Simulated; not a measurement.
`C[N][SiH2]F`, charge 0, multiplicity 2.

(1) Give a relaxed structure at PBE0-D4/def2-TZVP. (Estimate.)

## Answers

(1) The calculation gave: 
Z-matrix (Å, degrees):
```
C
N 1 1.419
H 1 1.094 2 111.4
H 1 1.100 2 114.9 3 125.1
H 1 1.103 2 108.3 3 -116.8
Si 2 1.722 1 123.4 3 -161.5
F 6 1.592 2 108.6 1 178.1
H 6 1.486 2 110.7 1 60.3
H 6 1.486 2 110.4 1 -64.3
```
This is one stationary point; other conformers may exist.

Wall time of a run on this molecule: PBE0-D4/def2-TZVP vibrational analysis, 72 s. It ran on 4 threads of Arm Neoverse V2. Shared host; development build.
